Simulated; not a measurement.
Xe III, 52 electrons, occupied as [Kr] 4d10 5s2 5p3.75 6p0.25 (fractional occupations, a model configuration).

All-electron calculation, Dirac Kohn-Sham, Wu-Cohen GGA, spin-unpolarised, spherical densities, point nucleus; open shells fill j = l - 1/2 first. Program: a radial shooting solver on a logarithmic mesh with Libxc functionals.

Energy parts (eV):
part                       energy
total                 -202672.549
kinetic                215332.701
electron-nucleus      -491710.861
Hartree                 78757.658
exchange-correlation    -5052.047

Orbitals (lengths in bohr, moments of r in powers of bohr; <r^-3> diverges for s and p1/2):
| orbital | occ. | eigenvalue (eV) | <r^-3> | <1/r> |
|---|---|---|---|---|
| 1s1/2 | 2 | -34366.01 | - | 58.11 |
| 2s1/2 | 2 | -5365.701 | - | 13.59 |
| 2p1/2 | 2 | -5043.292 | - | 13.57 |
| 2p3/2 | 4 | -4718.606 | 5570 | 12.47 |
| 3s1/2 | 2 | -1115.457 | - | 4.857 |
| 3p1/2 | 2 | -981.3514 | - | 4.769 |
| 3p3/2 | 4 | -919.6968 | 1082 | 4.498 |
| 3d3/2 | 4 | -683.4026 | 174.0 | 4.355 |
| 3d5/2 | 6 | -670.3716 | 160.4 | 4.285 |
| 4s1/2 | 2 | -219.6709 | - | 1.969 |
| 4p1/2 | 2 | -172.1753 | - | 1.861 |
| 4p3/2 | 4 | -159.8331 | 216.9 | 1.772 |
| 4d3/2 | 4 | -82.9522 | 27.24 | 1.530 |
| 4d5/2 | 6 | -80.9554 | 24.88 | 1.508 |
| 5s1/2 | 2 | -40.4291 | - | 0.7391 |
| 5p1/2 | 2 | -28.7347 | - | 0.6434 |
| 5p3/2 | 1.75 | -27.1508 | 27.80 | 0.6163 |
| 5d3/2 | 0 | -12.4078 | 1.998 | 0.4188 |
| 5d5/2 | 0 | -12.2629 | 1.832 | 0.4141 |
| 6s1/2 | 0 | -11.9144 | - | 0.3048 |
| 6p1/2 | 0.25 | -9.1583 | - | 0.2565 |
| 6p3/2 | 0 | -8.8834 | 4.872 | 0.2486 |

The highest occupied level is 6p1/2 at -9.158 eV. The configuration is held as typed, so some empty levels lie below it. Summed over all electrons, <r^2> = 47.89 bohr^2, which gives a Langevin (diamagnetic) susceptibility term of -37.9 x 10^-6 cm^3/mol.

Cost: the run behind this took 0.15 s of wall time on one thread (processor not recorded).
